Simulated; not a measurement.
The numbers below are computed, except where a source is named.
All-electron atom: Th V in [Rn].

Level of theory: scalar-relativistic Kohn-Sham, PBEsol, spin-polarised, spherical densities, finite nucleus; Fermi nuclear charge, rms radius 5.7848 fm (a radial shooting solver on a logarithmic mesh with Libxc functionals).

Energy parts (hartree):
part                       energy
total                 -26424.5272
kinetic                30763.7174
electron-nucleus      -66507.6288
Hartree                 9765.1682
exchange-correlation    -445.7841

Orbitals (lengths in bohr, moments of r in powers of bohr; <r^-3> diverges for s and p1/2; r(max) is where P^2 peaks):
[
 {"orbital": "1s", "occ.": "2", "eigenvalue (hartree)": "-4039.044", "<r^-3>": "-", "r(max)": "0.008456"},
 {"orbital": "2s", "occ.": "2", "eigenvalue (hartree)": "-750.1008", "<r^-3>": "-", "r(max)": "0.04998"},
 {"orbital": "2p", "occ.": "6", "eigenvalue (hartree)": "-628.4850", "<r^-3>": "43260", "r(max)": "0.04243"},
 {"orbital": "3s", "occ.": "2", "eigenvalue (hartree)": "-188.9328", "<r^-3>": "-", "r(max)": "0.1413"},
 {"orbital": "3p", "occ.": "6", "eigenvalue (hartree)": "-154.9560", "<r^-3>": "10400", "r(max)": "0.1435"},
 {"orbital": "3d", "occ.": "10", "eigenvalue (hartree)": "-124.3491", "<r^-3>": "1179", "r(max)": "0.1171"},
 {"orbital": "4s", "occ.": "2", "eigenvalue (hartree)": "-48.40725", "<r^-3>": "-", "r(max)": "0.3150"},
 {"orbital": "4p", "occ.": "6", "eigenvalue (hartree)": "-37.29016", "<r^-3>": "2701", "r(max)": "0.3356"},
 {"orbital": "4d", "occ.": "10", "eigenvalue (hartree)": "-25.72509", "<r^-3>": "277.6", "r(max)": "0.3391"},
 {"orbital": "4f", "occ.": "14", "eigenvalue (hartree)": "-13.34006", "<r^-3>": "61.18", "r(max)": "0.2961"},
 {"orbital": "5s", "occ.": "2", "eigenvalue (hartree)": "-11.62002", "<r^-3>": "-", "r(max)": "0.6597"},
 {"orbital": "5p", "occ.": "6", "eigenvalue (hartree)": "-8.22489", "<r^-3>": "620.3", "r(max)": "0.7324"},
 {"orbital": "5d", "occ.": "10", "eigenvalue (hartree)": "-4.55998", "<r^-3>": "51.20", "r(max)": "0.8338"},
 {"orbital": "6s", "occ.": "2", "eigenvalue (hartree)": "-2.88260", "<r^-3>": "-", "r(max)": "1.407"},
 {"orbital": "6p", "occ.": "6", "eigenvalue (hartree)": "-2.02512", "<r^-3>": "112.2", "r(max)": "1.656"},
 {"orbital": "5f", "occ.": "0", "eigenvalue (hartree)": "-1.32691", "<r^-3>": "4.939", "r(max)": "1.134"},
 {"orbital": "7s", "occ.": "0", "eigenvalue (hartree)": "-1.06796", "<r^-3>": "-", "r(max)": "3.003"}
]

The highest occupied level is 6p at -55.106 eV. The electron density at the nucleus is 5.72e+06 e/bohr^3 (large components only). Summed over all electrons, <r^2> = 47.39 bohr^2, which gives a Langevin (diamagnetic) susceptibility term of -37.5 x 10^-6 cm^3/mol.

The run behind this took 0.33 s of wall time on one thread (processor not recorded).
